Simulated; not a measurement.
Values are calculated unless marked as measured or tabulated.
Q: Neutral americium, [Rn] 5f7 7s2. Code: a radial shooting solver on a logarithmic mesh with Libxc functionals. Model: non-relativistic Kohn-Sham, exchange-only PBE, spin-polarised, spherical densities, point nucleus. Every spin shell is full or empty, so the densities are truly spherical. Functionals are evaluated on that one density, not self-consistently. Rank these orbital-free kinetic functionals by their error against the exact value of the orbitals, and give that value: Thomas-Fermi, von Weizsacker, TF + vW, TF + vW/5, APBEK, revAPBEK, Perdew 92, LKT.

A: Exact: 27694.4 hartree. From best to worst, with 100 (|E| - |E exact|)/|E exact| (equal figures are ties): APBEK +0.06, revAPBEK +0.19, Perdew 92 -0.63, TF + vW/5 +2.33, Thomas-Fermi -4.35, LKT +14.93, TF + vW +29.06, von Weizsacker -66.59.

Timing: the calculation behind this took 0.37 s (wall time) on one thread (processor not recorded).
